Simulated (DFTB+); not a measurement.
DFTB+ input (SCC-DFTB): The folder sk holds the Slater-Koster set scc that CP2K ships.

```
Geometry = xyzFormat {
5

N     -1.06616376     0.26085306     0.21523175
C      0.14270879    -0.03491586    -0.02880933
O      1.21557910    -0.29740978    -0.24539496
H     -1.63611033    -0.34254441     0.80947549
H     -1.48162886     1.10534638    -0.18008208
}
Hamiltonian = DFTB {
  SCC = Yes
  SCCTolerance = 1e-8
  MaxSCCIterations = 300
  Charge = 1
  SlaterKosterFiles = Type2FileNames {
    Prefix = "sk/"
    Separator = ""
    Suffix = ".spl"
    LowerCaseTypeName = Yes
  }
  MaxAngularMomentum {
    C = "p"
    H = "s"
    N = "p"
    O = "p"
  }
  Filling = Fermi { Temperature [K] = 0 }
}
ParserOptions { ParserVersion = 14 }
```

Output:

```
|===============================================================================
|
|  DFTB+ development version
|
|  Copyright (C) 2006 - 2025  DFTB+ developers group
|
|===============================================================================
|
|  When publishing results obtained with DFTB+, please cite the following
|  reference:
|
|    Recent Developments in DFTB+, a Software Package for Efficient Atomistic
|    Quantum Mechanical Simulations, J. Phys. Chem. A 129, 5373−5390 (2025).
|    [https://doi.org/10.1021/acs.jpca.5c01146]
|
|  You should also cite additional publications crediting the parametrization
|  data you use. Please consult the documentation of the SK-files for the
|  references.
|
|===============================================================================

Reading input file 'dftb_in.hsd'
Parser version: 14

--------------------------------------------------------------------------------
Reading SK-files:
./sk/nn.spl
./sk/nc.spl
./sk/no.spl
./sk/nh.spl
./sk/cc.spl
./sk/co.spl
./sk/ch.spl
./sk/oo.spl
./sk/oh.spl
./sk/hh.spl
Done.

Processed input in HSD format written to 'dftb_pin.hsd'

Starting initialization...
--------------------------------------------------------------------------------
WARNING!
-> Dipole printed for a charged system : origin dependent quantity
Mode:                        Static calculation
Self consistent charges:     Yes
SCC-tolerance:                 0.100000E-07
Max. scc iterations:                    300
Shell resolved Hubbard:      No
Spin polarisation:           No
Nr. of up electrons:             8.000000
Nr. of down electrons:           8.000000
Periodic boundaries:         No
Electronic solver:           Relatively robust
Mixer:                       Broyden mixer
Mixing parameter:                  0.200000
Nr. of chrg. vec. in memory:            300
Max. SCC-cycles:                        300
Electronic temperature:              0.100000E-07 H      0.272114E-06 eV
Initial charges:             Set automatically (system chrg:   0.100E+01)
Included shells:             N:  s, p
                             C:  s, p
                             O:  s, p
                             H:  s
Extra options:
                             Mulliken analysis

--------------------------------------------------------------------------------

***  Geometry step: 0

 iSCC Total electronic   Diff electronic      SCC error
    1   -0.83310042E+01    0.00000000E+00    0.69172731E+00
    2   -0.83511569E+01   -0.83310042E+01    0.47945872E+00
    3   -0.83588939E+01   -0.20152690E-01    0.19612812E+00
    4   -0.83602503E+01   -0.77370249E-02    0.74983230E-01
    5   -0.83607423E+01   -0.13563447E-02    0.24041334E-01
    6   -0.83607838E+01   -0.49198701E-03    0.11872842E-02
    7   -0.83607841E+01   -0.41523603E-04    0.10944852E-03
    8   -0.83607841E+01   -0.27596527E-06    0.50166259E-07
>> Charges saved for restart in charges.bin
    9   -0.83607841E+01   -0.99083408E-09    0.31507064E-09

Total Energy:                       -7.8477042452 H         -213.5469 eV
Extrapolated to 0K:                 -7.8477042452 H         -213.5469 eV
Total Mermin free energy:           -7.8477042452 H         -213.5469 eV
Force related energy:               -7.8477042452 H         -213.5469 eV

 Fermi distribution function

Calculation with static geometry

********************************************************************************
 iSCC Total electronic   Diff electronic      SCC error
    9   -0.83607841E+01   -0.99083408E-09    0.31507064E-09
********************************************************************************

 Total charge:     1.00000000

 Atomic gross charges (e)
 Atom           Charge
    1      -0.21771905
    2       0.61385579
    3       0.00675890
    4       0.29855218
    5       0.29855218

Nr. of electrons (up):     16.00000000
Atom populations (up)
 Atom       Population
    1       5.21771905
    2       3.38614421
    3       5.99324110
    4       0.70144782
    5       0.70144782

l-shell populations (up)
 Atom Sh.   l       Population
    1   1   0       1.36374597
    1   2   1       3.85397308
    2   1   0       1.03710631
    2   2   1       2.34903791
    3   1   0       1.70876512
    3   2   1       4.28447598
    4   1   0       0.70144782
    5   1   0       0.70144782

Orbital populations (up)
 Atom Sh.   l   m       Population  Label
    1   1   0   0       1.36374597  s
    1   2   1  -1       1.27967119  p_y
    1   2   1   0       1.48022264  p_z
    1   2   1   1       1.09407924  p_x
    2   1   0   0       1.03710631  s
    2   2   1  -1       0.76541622  p_y
    2   2   1   0       0.79258634  p_z
    2   2   1   1       0.79103534  p_x
    3   1   0   0       1.70876512  s
    3   2   1  -1       1.38816669  p_y
    3   2   1   0       1.45393729  p_z
    3   2   1   1       1.44237200  p_x
    4   1   0   0       0.70144782  s
    5   1   0   0       0.70144782  s

Fermi level:                        -0.4660014459 H          -12.6805 eV
Band energy:                       -13.4412415531 H         -365.7548 eV
TS:                                  0.0000000000 H            0.0000 eV
Band free energy (E-TS):           -13.4412415531 H         -365.7548 eV
Extrapolated E(0K):                -13.4412415531 H         -365.7548 eV
Input / Output electrons (q):     16.0000000000     16.0000000000

Energy H0:                          -8.5171553880 H         -231.7636 eV
Energy SCC:                          0.1563713237 H            4.2551 eV
Total Electronic energy:            -8.3607840643 H         -227.5085 eV
Repulsive energy:                    0.5130798191 H           13.9616 eV
Total energy:                       -7.8477042452 H         -213.5469 eV
Extrapolated to 0:                  -7.8477042452 H         -213.5469 eV
Total Mermin free energy:           -7.8477042452 H         -213.5469 eV
Force related energy:               -7.8477042452 H         -213.5469 eV

Non-constrained calculation

SCC converged

Warning: dipole moment is not defined absolutely!
Dipole moment:   -1.13924983    0.27873467    0.22998599 au
Dipole moment:   -2.89568446    0.70847293    0.58456611 Debye
```

The dipole moment of an ion depends on the origin.
